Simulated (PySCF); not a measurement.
Isomers of C3H13NOSi2, one GFN2-xTB conformer each. Single-point energies are computed at PBE0/pcSseg-1 (PySCF, gas phase, no added dispersion term), electronic only.

Question: Rank them by PBE0/pcSseg-1 energy, lowest first (kcal/mol).
A. `[CH3:1][CH2:2][CH2:3][Si@H:4]([NH2:5])[O:6][SiH3:7]` with C1–C2–C3–Si4 -177°, C2–C3–Si4–N5 167°, C3–Si4–N5–H -167° and 55°, C3–Si4–O6–Si7 48°
B. `[CH3:1][CH:2]([CH3:3])[NH:4][SiH2:5][O:6][SiH3:7]` with C1–C2–N4–Si5 -89°, C2–N4–Si5–O6 175°, N4–Si5–O6–Si7 154°
C. `[CH3:1][CH2:2][Si@:3]([CH3:4])([OH:5])[SiH2:6][NH2:7]` with C1–C2–Si3–C4 -69°, C2–Si3–O5–H 166°, C2–Si3–Si6–N7 16°, Si3–Si6–N7–H -176° and 46°

Answer: A (0.0), B (14.4), C (18.2).

As drawn, the highest has an O–H bond and an Si–Si bond, which the lowest lacks. GFN2-xTB itself gives, in the same order: 12.6, 0.0, 66.6. GFN2-xTB puts CC(C)N[SiH2]O[SiH3] lowest instead; measured from each level's own lowest isomer, the values differ by up to 48.4 kcal/mol (CC[Si@](C)(O)[SiH2]N: 66.6 against 18.2).

Which frontier levels, dipoles and rotational constants go with these structures?

```json
{"SMILES": "CCC[Si@H](N)O[SiH3]", "HOMO (eV, PBE0/pcSseg-1)": "-7.29", "LUMO (eV)": "0.51", "dipole (D)": "1.18", "A, B, C (MHz)": "1955, 1080, 761.8"}
{"SMILES": "CC(C)N[SiH2]O[SiH3]", "HOMO (eV, PBE0/pcSseg-1)": "-6.68", "LUMO (eV)": "0.36", "dipole (D)": "0.82", "A, B, C (MHz)": "4661, 645.7, 617.9"}
{"SMILES": "CC[Si@](C)(O)[SiH2]N", "HOMO (eV, PBE0/pcSseg-1)": "-7.03", "LUMO (eV)": "0.03", "dipole (D)": "0.78", "A, B, C (MHz)": "1776, 1334, 1041"}
```

Cost: 3 timed runs behind this (PBE0/pcSseg-1 NMR shielding; inputs of 20 atoms) took 36 to 78 s of wall time each, on one thread of various Arm Neoverse processors. The hosts were shared with other jobs.
